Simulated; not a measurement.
Problem. Neutral tennessine, configuration [Rn] 5f14 6d10 7s2 7p5 (a chosen configuration; the ground configuration is not known). Calculated with a radial shooting solver on a logarithmic mesh with Libxc functionals: Dirac Kohn-Sham, PBE, spin-unpolarised, spherical densities, finite nucleus; open shells are shared between the two j in proportion to 2j + 1; Fermi nuclear charge, rms radius 6.13 fm (estimated from 0.836 A^(1/3) + 0.57 fm).

Spin-orbit splittings of the eigenvalues, e(l+1/2) - e(l-1/2), with zeta = 2 splitting/(2l+1) and mean radii in bohr:

shell  occ.  splitting (eV)  zeta (eV)  <r> j=l-1/2  <r> j=l+1/2
2p        6           14030       9351      0.02801      0.04237
3p        6            3418       2279      0.09029       0.1159
3d       10           547.7      219.1      0.09851       0.1053
4p        6           988.5      659.0       0.2060       0.2522
4d       10           151.0      60.42       0.2430       0.2548
4f       14           45.08      12.88       0.2337       0.2392
5p        6           292.3      194.8       0.4191       0.5071
5d       10           39.90      15.96       0.5307       0.5555
5f       14               ?          ?       0.6200       0.6344
6p        6           68.32      45.55       0.8674        1.081
6d       10           6.242      2.497        1.309        1.395
7p        5           7.726      5.150        2.206        3.149

Estimate the 5f splitting.

Solution. 9.145 eV (zeta = 2.613 eV).

The calculation behind this needed 0.22 s (wall time) on one thread (processor not recorded).
